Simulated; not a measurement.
Consider the cleavage of the Ga–Si bond: `F[CH2][GaH][SiH2]Cl` + NH₃ → `[NH2][GaH][CH2]F` + `[SiH3]Cl`.

Computed with an electronic-structure code on PBE0-D4/def2-TZVP structures; ΔE is electronic, products minus reactants. CBS: MP2 limit from def2 TZ/QZ plus the TZ coupled-cluster correction, frozen cores. This one scheme is used for every species. DFT in def2-TZVPP. B3LYP here is the variant with VWN-RPA as its local correlation; programs differ in this. For Ga outer-core shells are correlated without core-valence functions, which leaves a few kJ/mol of doubt a bond. Scalar relativity is left out up to krypton. Each species was taken in one conformer, which may not be the lowest.

`F[CH2][GaH][SiH2]Cl`:

Cartesian coordinates in Å:
```
F 1.188 1.345 -1.362
C -0.044 0.811 -1.726
Ga -0.719 -0.482 -0.370
Si 0.478 -0.720 1.713
Cl -0.351 0.775 2.897
H -0.750 1.641 -1.856
H 0.068 0.332 -2.705
H -2.073 -1.227 -0.661
H 1.939 -0.468 1.643
H 0.264 -2.006 2.427
```

NH₃:

```xyz
4

N    -0.085    0.101    0.249
H    -0.345    0.713   -0.515
H     0.921   -0.010    0.211
H    -0.491   -0.805    0.055
```

`[NH2][GaH][CH2]F`:

Z-matrix (Å, degrees):
```
C
Ga 1 1.989
F 1 1.393 2 111.3
H 1 1.096 2 111.3 3 -120.3
H 1 1.096 2 111.3 3 120.3
N 2 1.816 1 116.3 3 180.0
H 2 1.559 1 126.0 3 -0.1
H 6 1.006 2 125.0 1 -0.0
H 6 1.006 2 123.4 1 179.9
```

`[SiH3]Cl`:

```xyz
5

Si   -0.094    0.065   -0.058
Cl    1.410   -0.981    0.869
H     0.432    1.391   -0.458
H    -1.216    0.222    0.896
H    -0.532   -0.697   -1.250
```

```csv
level,ΔE (kJ/mol),difference from CCSD(T)/CBS
PBE-D4,-21.9,18.0
r2SCAN-D4,-34.1,5.8
PBE0-D4,-24.6,15.3
B3LYP-D4,-32.7,7.2
ωB97X-V,-38.3,1.6
ωB97M-V,-37.2,2.7
B2PLYP,-42.6,-2.7
PBE,-25.2,14.7
r2SCAN,-35.2,4.7
PBE0,-27.9,12.0
B3LYP,-38.2,1.7
HF/def2-TZVPP,-49.1,-9.2
MP2/def2-TZVPP,-46.1,-6.2
SCS-MP2/def2-TZVPP,-48.1,-8.2
CCSD/def2-TZVPP,-41.5,-1.6
CCSD(T)/def2-TZVPP,-40.6,-0.7
HF/def2-QZVPP,-50.3,-10.4
MP2/def2-QZVPP,-46.1,-6.2
SCS-MP2/def2-QZVPP,-48.3,-8.4
HF/CBS(def2),-50.5,-10.6
MP2/CBS(def2),-45.4,-5.5
CCSD/CBS(def2),-40.8,-0.9
CCSD(T)/CBS,-39.9,0
```

Largest T1 diagnostic among the species: 0.013.

In def2-TZVPP, CCSD(T) changes the Hartree–Fock value by +8.5 kJ/mol (the triples alone add +0.9 kJ/mol) and MP2 changes it by +3.0 kJ/mol. The D4 term adds +5.4 kJ/mol with B3LYP and +3.3 kJ/mol with PBE0; it sums over pairs of atoms, weighted by their polarisabilities, and B3LYP, whose exchange is more repulsive, gets the larger term.

CCSD(T)/CBS has its own doubt, a few kJ/mol and more with outer-core shells, so smaller differences from it don't rank the levels.

Wall-clock times of runs on species here (4 to 10 atoms): PBE-D4/def2-TZVPP single point (4 runs), 1.1 to 2.8 s each on 2 to 4 threads; B3LYP-D4/def2-TZVPP single point (4 runs), 0.83 to 6.5 s each on 2 to 4 threads; B97M-V/def2-TZVPP single point (3 runs), 1.2 to 12 s each on 2 to 4 threads; PBE0-D4/def2-TZVP vibrational analysis (3 runs), 7.5 s to 4.7 min each on 2 to 4 threads; CCSD(T)/def2-QZVPP single point (2 runs), 10 to 24 s each on 2 threads; CCSD(T)/def2-TZVPP single point (4 runs), 1.6 s to 4.5 min each on 2 to 4 threads. They ran on AMD EPYC 7R13 or Arm Neoverse V2 (where recorded). Some hosts were shared with other jobs. The program was a development build.
